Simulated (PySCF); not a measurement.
Species: C6H13N.
Cartesian coordinates in Å at the GFN2-xTB level; atoms count from 1:
```
atom  x, y, z in Å
C1    -2.4881    1.4467   -0.8750
C2    -2.3037    0.4244   -0.0610
C3    -1.7256   -0.8930   -0.4691
C4    -0.3912   -1.1540    0.2357
N5     0.6204   -0.2487   -0.2680
C6     1.8977   -0.3706    0.4049
C7     2.8912    0.6353   -0.1582
H8    -2.2367    1.3861   -1.9212
H9    -2.9021    2.3820   -0.5369
H10   -2.5581    0.5115    0.9887
H11   -2.4222   -1.6919   -0.2025
H12   -1.5616   -0.9133   -1.5468
H13   -0.0550   -2.1747    0.0241
H14   -0.5290   -1.0673    1.3308
H15    0.2815    0.7073   -0.1913
H16    2.2634   -1.3881    0.2303
H17    1.8098   -0.2338    1.4997
H18    2.5615    1.6518    0.0470
H19    3.8706    0.4907    0.2903
H20    2.9722    0.5102   -1.2344
```

Vertical excitations from PySCF (density fitting, frozen core in the response, grid level 2 and gas phase unless stated; continuum runs use non-equilibrium linear response for the excitations) on a GFN2-xTB geometry. Reference run:

```
                              settings    S1, eV (f)    S2, eV (f)    S3, eV (f)    S4, eV (f)    S5, eV (f)    S6, eV (f)  T1, eV (Tamm–Dancoff)  mean α (au)
PBE0/def2-SVPD, full TDDFT, 8 singlets  5.55 (0.012)  6.11 (0.004)  6.62 (0.043)  6.74 (0.014)  6.91 (0.033)  7.32 (0.185)                   4.47         84.3
```

Task: What do these settings give: (1) KT2/IGLO-II, grid level 1, TDA, 1 singlet; (2) KT3/MINI, TDA, 12 singlets; (3) PBE0/pcSseg-1, full TDDFT, 3 singlets?

Result: 
| settings | S1, eV (f) | S2, eV (f) | S3, eV (f) | S4, eV (f) | S5, eV (f) | S6, eV (f) | T1, eV (Tamm–Dancoff) | mean α (au) |
| --- | --- | --- | --- | --- | --- | --- | --- | --- |
| KT2/IGLO-II, grid level 1, TDA, 1 singlet | 4.38 (0.009) | – | – | – | – | – | 4.27 | 83.5 |
| KT3/MINI, TDA, 12 singlets | 3.51 (0.009) | 7.97 (0.001) | 8.14 (0.001) | 8.39 (0.097) | 8.53 (0.007) | 8.68 (0.043) | 3.43 | 51.3 |
| PBE0/pcSseg-1, full TDDFT, 3 singlets | 5.59 (0.010) | 6.67 (0.013) | 7.15 (0.043) | – | – | – | 4.49 | 75.2 |

(1) S1 moves by -1.17 eV; functional, basis and response scheme change together, so the shift can't be laid on one. (2) S1 moves by -2.04 eV; functional, basis and response scheme change together, so the shift can't be laid on one. (3) S1 moves by +0.04 eV. States are counted by energy in each run and needn't keep their character from row to row.

KT2 and KT3 were designed for NMR shieldings or shifts; total energies of different functionals aren't comparable.

Task: Give the leading configurations of S1 (H = HOMO, L = LUMO) and the HOMO–LUMO gap of each run.

Result: 
| settings | S1 configurations (weight) | S1 (eV) | orbital gap (eV) | S1 − gap (eV) |
| --- | --- | --- | --- | --- |
| PBE0/def2-SVPD, full TDDFT, 8 singlets | H→L 0.98 | 5.55 | 6.61 | -1.06 |
| KT2/IGLO-II, grid level 1, TDA, 1 singlet | H→L 0.99 | 4.38 | 4.34 | +0.04 |
| KT3/MINI, TDA, 12 singlets | H→L 1.00 | 3.51 | 3.45 | +0.06 |
| PBE0/pcSseg-1, full TDDFT, 3 singlets | H→L 0.99 | 5.59 | 6.65 | -1.06 |

One conformer stands for the species.

Time and hardware: 4 timed runs behind this (inputs of 20 atoms) took 8.6 to 81 s of wall time each, on one thread of Arm Neoverse V1 (where recorded). For example: TDDFT PBE0/pcSseg-1, 26 s; TDDFT PBE0/def2-SVPD, 81 s. This isn't a like-for-like benchmark. Some hosts were shared with other jobs, which can slow a run.
